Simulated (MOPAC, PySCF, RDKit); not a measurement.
Relaxed torsion scan: SMILES C(=Cc1cccs1)c1cccnc1 (C₁₁H₉NS). Scanned: dihedral C1–C2–C3–S7; all other coordinates were relaxed at GFN2-xTB. Points at φ and −φ are mirror images. Heavy atoms are numbered in the order of the SMILES C(=Cc1cccs1)c1cccnc1, hydrogens after them in the order of the atoms that carry them; the mirror image has the same energies with the sign of each dihedral reversed. Each profile is relative to its own lowest point.

```
φ / °    A    B     C
-----  ---  ---  ----
-150   0.9  0.8   3.2
-120   4.3  3.1   7.5
-90    7.0  3.7  10.9
-60    5.1  2.9   7.8
-30    3.5  1.2   2.3
0      3.3  0.3   0.0
30     3.5  1.2   2.3
60     5.1  2.9   7.8
90     7.0  3.7  10.9
120    4.3  3.1   7.5
150    0.9  0.8   3.2
180    0.0  0.0   1.8
```

Energies in mEh.

Question: Assign the columns to these levels of theory: AM1, restricted, heats of formation // GFN2-xTB run with MOPAC; MMFF94 // GFN2-xTB (RDKit); restricted B3LYP/LANL2DZ, with its core potentials past Ne // GFN2-xTB (PySCF).

Answer: A is MMFF94; B is AM1; C is RKS-B3LYP/LANL2DZ.
